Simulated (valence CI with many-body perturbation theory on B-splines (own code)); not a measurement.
## Lv XCIV: one-electron terms

Method: configuration interaction combined with many-body perturbation theory (CI+MBPT): five valence electrons over a frozen Dirac-Fock core [Ar], radial functions for each j: 7 s, 7 p, 8 d, 6 f, 4 g, 1 h, with the one-electron correlation potential Σ1, the two-electron term Σ2, the three-electron term Σ3, Breit, model QED; selected CI, second order for the rest (own B-spline code, finite nucleus).

No measured spectrum was set against this ion. As an estimate, large intervals hold to a few tenths of a per cent, small ones and those within an open d or f shell to about a per cent. The list stops below the first excitations out of the core. Only levels of the ground parity were solved; by the run's estimate the other parity begins above the list, which can be wrong where configurations are misplaced. The start configuration was taken from a lighter ion of the sequence.

These are the spectroscopic orbitals of the CI (the correlating ones are not listed), shaped by the core and the other valence electrons. h is the expectation value of the core's Dirac-Fock operator, without the valence repulsion; Σ1 is computed up to l = 3 at one energy for each symmetry, that of its lowest orbital but kept below the first core excitation, so for empty shells it is not the orbital's own correlation shift; Breit and QED include the response of the core.

```tsv
Orbital	h (hartree)	Σ1 (cm⁻¹)	Breit (cm⁻¹)	QED (cm⁻¹)	⟨r⟩ (bohr)
4s1/2	-391.22	-11286	111037	78840	0.1911
5s1/2	-237.61	-4107	51241	37989	0.3158
6s1/2	-159.33	-2021	27298	20941	0.4728
4p1/2	-384.99	-13510	175218	21861	0.1845
5p1/2	-234.55	-5025	82889	10577	0.3103
6p1/2	-157.62	-2518	43458	5845	0.4684
4p3/2	-333.43	-9496	64381	20852	0.2158
5p3/2	-209.41	-3842	32427	10657	0.3494
6p3/2	-143.54	-1986	22422	6087	0.5158
3d3/2	-593.78	-25859	169573	-5094	0.09400
4d3/2	-325.32	-12922	65026	-399	0.1996
5d3/2	-205.46	-5211	32537	45.2	0.3362
3d5/2	-570.86	-16703	90709	4374	0.09990
4d5/2	-316.05	-10801	36132	2928	0.2068
5d5/2	-200.77	-4206	18204	1668	0.3451
4f5/2	-309.45	-29326	14098	-2519	0.1802
5f5/2	-197.7	-11287	6405	-1197	0.3202
4f7/2	-305.82	-18455	4301	-412	0.1837
5f7/2	-195.77	-7227	2268	-124	0.3243
5g7/2	-194.05		1311	-453	0.2864
5g9/2	-193.05		202	103	0.2888
```

Among the shells of the start configuration 3d5, Σ1 is largest in size for 3d3/2, where it is 0.020 % of h.

Lowest root of each symmetry, sizes in configuration state functions:

```tsv
J	Parity	Roots	Reference	Variational	Second order	Change by selected CI (cm⁻¹)	Change by second order (cm⁻¹)
5/2	even	2	81	23210	66848	-29640	-11
```

Run time: the calculation behind this took 26 s of wall time on one thread of Intel Xeon Platinum 8488C (Sapphire Rapids). The host was shared with other jobs.
